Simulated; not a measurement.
Computed with an electronic-structure code on PBE0-D4/def2-TZVP structures; ΔE is electronic, products minus reactants. CCSD(T)/CBS adds triple-zeta CCSD(T) − MP2 to the extrapolated MP2 energy (def2 sets, frozen cores). This one scheme is used for every species. DFT in def2-TZVPP. HSE06 is defined as in plane-wave codes. Scalar relativity is left out up to krypton. One conformer a species, not always the lowest.

Reaction (redistribution): `FC(F)(F)C1=CC(C(F)(F)F)=[O+][Zn-]([Cl])[O]1` + `[OH][Al]([OH])[Cl]` → `[Cl][Zn][Cl]` + `[OH][Al-]1([OH])[O]C(C(F)(F)F)=CC(C(F)(F)F)=[O+]1`

**Question.** Is it downhill or uphill in electronic energy at CCSD(T)/CBS, and by how much? (An estimate is asked.)

**Answer.** The calculation gave: Downhill: ΔE = -0.85 eV.

**Question.** What do these levels give: revPBE-D4, r2SCANh-D4, CAM-B3LYP-D4, ωB97X-V, ωB97M-V, B2PLYP, PBE-QIDH, r2SCANh, HSE06, BHLYP, CCSD(T)/def2-TZVPP, HF/CBS(def2)? (An estimate is asked.)

**Answer.** Computed: revPBE-D4 -0.87, r2SCANh-D4 -0.91, CAM-B3LYP-D4 -0.93, ωB97X-V -0.89, ωB97M-V -0.91, B2PLYP -0.87, PBE-QIDH -0.87, r2SCANh -0.90, HSE06 -0.90, BHLYP -0.93, CCSD(T)/def2-TZVPP -0.82, HF/CBS(def2) -0.91 eV.

Largest T1 diagnostic among the species: 0.015.

In def2-TZVPP, CCSD(T) changes the Hartree–Fock value by +0.08 eV (the triples alone add +0.02 eV) and MP2 by +0.07 eV. At CCSD(T), def2-SVP lies +0.27 eV from the extrapolated value and def2-TZVPP +0.03 eV. Leaving LDA and LC-ωPBE aside and taking each functional with its dispersion term where it has one, the values, not all of them listed here, spread over 0.08 eV, from BHLYP-D4 to PBE-QIDH. LDA lies −0.05 eV from PBE without D4.

Wall times of runs on species here (3 to 19 atoms): revPBE-D4/def2-TZVPP single point (4 runs), 0.65 to 2.3 s each on 2 to 11 threads, plus one NVIDIA H100 GPU for 2 of the runs; PBE0-D4/def2-TZVP vibrational analysis (3 runs), 5.5 to 98 s each on 2 to 11 threads, plus one NVIDIA H100 GPU for one of the runs. They ran on AMD EPYC 7R13 or Arm Neoverse V2 (where recorded). Some hosts were shared, and the program was a development build.
